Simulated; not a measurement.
The numbers below are computed, except where a source is named.
The hassium ion Hs8+ is in [Rn] 5f14. Level of theory: scalar-relativistic Kohn-Sham, r2SCAN, spin-polarised, spherical densities, finite nucleus; meta-GGA in the generalised Kohn-Sham scheme; Fermi nuclear charge, rms radius of each element as measured or else 0.836 A^(1/3) + 0.57 fm (a radial shooting solver on a logarithmic mesh with Libxc functionals). Open shells are filled with parallel spins first. One electron is removed from 6s, 5f, 6p, 5d in turn, with full relaxation. Which removal costs least, and what does each cost?

Answer. 6p 157.51 eV; 5f 160.68 eV; 6s 220.12 eV; 5d 340.87 eV. The 6p electron leaves first.

Timing: 5 timed runs behind this took 0.39 to 0.41 s of wall time each (median 0.41 s), on one thread (processor not recorded).
